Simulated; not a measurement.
`F[C@H]1C[C@@H]1[ZnH]` + H–F → `F[C@H]1C[C@@H]1F` + `[ZnH2]`  (substitution at a C–Zn bond)

Isolated molecules relaxed with PBE0-D4/def2-TZVP; ΔE leaves out vibrations. CCSD(T)/CBS is the MP2 limit (def2-TZVPP, def2-QZVPP) plus CCSD(T) − MP2 in def2-TZVPP, frozen cores. This one scheme is used for every species. Functionals use def2-TZVPP. B3LYP here is the variant with VWN-RPA as its local correlation; programs differ in this. HSE06 is defined as in plane-wave codes. Scalar relativity is left out up to krypton.

| level | ΔE (kJ/mol) | difference from CCSD(T)/CBS |
| --- | --- | --- |
| LDA (SPW92) | 64.4 | -20.7 |
| PBE-D4 | 68.5 | -16.6 |
| BLYP-D4 | 62.8 | -22.3 |
| r2SCAN-D4 | 66.0 | -19.1 |
| B97M-V | 51.3 | -33.8 |
| PBE0-D4 | 69.1 | -16.0 |
| B3LYP-D4 | 62.8 | -22.3 |
| r2SCANh-D4 | 66.8 | -18.3 |
| r2SCAN0-D4 | 67.8 | -17.3 |
| HSE06-D4 | 69.3 | -15.8 |
| BHLYP-D4 | 60.0 | -25.1 |
| CAM-B3LYP-D4 | 57.4 | -27.7 |
| ωB97X-V | 60.2 | -24.9 |
| ωB97M-V | 64.1 | -21.0 |
| B2PLYP | 69.8 | -15.3 |
| PBE-QIDH | 77.9 | -7.2 |
| PBE | 65.3 | -19.8 |
| revPBE | 64.7 | -20.4 |
| r2SCAN | 65.2 | -19.9 |
| B3LYP | 57.5 | -27.6 |
| r2SCANh | 65.8 | -19.3 |
| r2SCAN0 | 66.7 | -18.4 |
| HSE06 | 66.5 | -18.6 |
| BHLYP | 54.9 | -30.2 |
| CAM-B3LYP | 54.3 | -30.8 |
| LC-ωPBE | 64.5 | -20.6 |
| RPA@PBE/def2-TZVPP | 71.7 | -13.4 |
| HF/def2-SVP | 37.9 | -47.2 |
| MP2/def2-SVP | 80.3 | -4.8 |
| CCSD/def2-SVP | 63.9 | -21.2 |
| CCSD(T)/def2-SVP | 65.8 | -19.3 |
| HF/def2-TZVPP | 41.2 | -43.9 |
| MP2/def2-TZVPP | 96.4 | 11.3 |
| SCS-MP2/def2-TZVPP | 83.0 | -2.1 |
| CCSD(T)/def2-TZVPP | 78.5 | -6.6 |
| HF/def2-QZVPP | 42.1 | -43.0 |
| MP2/def2-QZVPP | 100.5 | 15.4 |
| SCS-MP2/def2-QZVPP | 87.0 | 1.9 |
| HF/CBS(def2) | 42.2 | -42.9 |
| MP2/CBS(def2) | 103.0 | 17.9 |
| CCSD(T)/CBS | 85.1 | 0 |

**Question.** What do rigid-rotor, harmonic-oscillator terms from PBE0-D4/def2-TZVP frequencies (298.15 K, 1 bar) make of the CCSD(T)/CBS value? (Best estimate.)

**Answer.** The calculation gave: ΔZPE = -3.7 kJ/mol, ΔH = +79.0 kJ/mol, ΔS = -13 J/(mol·K), ΔG = +82.8 kJ/mol.

Largest T1 diagnostic among the species: 0.016.

In def2-TZVPP, CCSD(T) changes the Hartree–Fock value by +37.3 kJ/mol (the triples alone add +4.2 kJ/mol) and MP2 changes it by +55.2 kJ/mol. The D4 term adds +5.3 kJ/mol with B3LYP and +2.9 kJ/mol with PBE0; it sums over pairs of atoms, weighted by their polarisabilities, and B3LYP, whose exchange is more repulsive, gets the larger term.

CCSD(T)/CBS has its own doubt, a few kJ/mol, so smaller differences from it don't rank the levels.

Wall-clock times of runs on species here (2 to 10 atoms): BLYP-D4/def2-TZVPP single point (4 runs), 0.15 to 2.3 s each on 2 to 4 threads; BHLYP-D4/def2-TZVPP single point (4 runs), 0.2 to 3.9 s each on 2 to 4 threads; r2SCAN-D4/def2-TZVPP single point (4 runs), 0.5 to 5.5 s each on 2 to 4 threads; CCSD(T)/def2-SVP single point (2 runs), 0.15 to 7.5 s each on 2 threads; wB97M-V/def2-TZVPP single point (4 runs), 0.55 to 11 s each on 2 to 4 threads; PBE0-D4/def2-TZVP vibrational analysis (4 runs), 1.2 s to 2.4 min each on 2 to 4 threads, plus one NVIDIA H100 GPU for one of the runs. They ran on AMD EPYC 7R13 or Intel Xeon at 2.6 GHz (where recorded). Some hosts and some GPUs were shared with other jobs. The program was a development build.
